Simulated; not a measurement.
Valence configurations of neutral neptunium (all share [Rn]). Calculated with a radial shooting solver on a logarithmic mesh with Libxc functionals: Dirac Kohn-Sham, PBE, spin-unpolarised, spherical densities, point nucleus; open shells are shared between the two j in proportion to 2j + 1. Energies are relative to 5f4 6d1 7s2; eigenvalues in eV.

| valence | E (eV) | e(5f5/2) | e(5f7/2) | e(6d3/2) | e(6d5/2) | e(7p1/2) |
|---|---|---|---|---|---|---|
| 5f4 6d1 7s2 | 0.000 | -4.689 | -3.726 | -2.590 | -2.075 | - |
| 5f4 6d2 7s1 | 2.099 | -3.904 | -2.948 | -2.134 | -1.660 | - |
| 5f4 6d1 7s1 7p1 | 3.211 | -6.062 | -5.095 | -3.683 | -3.119 | -2.293 |
| 5f3 6d1 7s2 7p1 | 5.282 | -10.496 | -9.436 | -5.303 | -4.576 | -2.694 |
| 5f5 7s1 7p1 | 2.090 | -3.187 | -2.306 | - | - | -2.100 |
| 5f4 7s2 7p1 | 1.486 | -7.099 | -6.123 | - | - | -2.521 |
| 5f4 6d1.5 7s1.5 | 1.034 | -4.272 | -3.312 | -2.345 | -1.851 | - |
| 5f5 6d1 7p1 | 4.316 | -2.567 | -1.693 | -2.439 | -2.022 | -1.972 |
| 5f3 6d2 7s2 | 3.024 | -7.914 | -6.864 | -3.460 | -2.826 | - |
| 5f2 6d3 7s2 | 8.543 | -11.350 | -10.217 | -4.318 | -3.566 | - |

NIST lists [Rn] 5f4 6d1 7s2 as the ground configuration; this level of theory agrees among the configurations tried. The energies are those of spherical spin-averaged densities, not of single terms.

Run times: 10 timed runs behind this needed 0.31 to 0.35 s of wall time each (median 0.32 s), on one thread (processor not recorded).
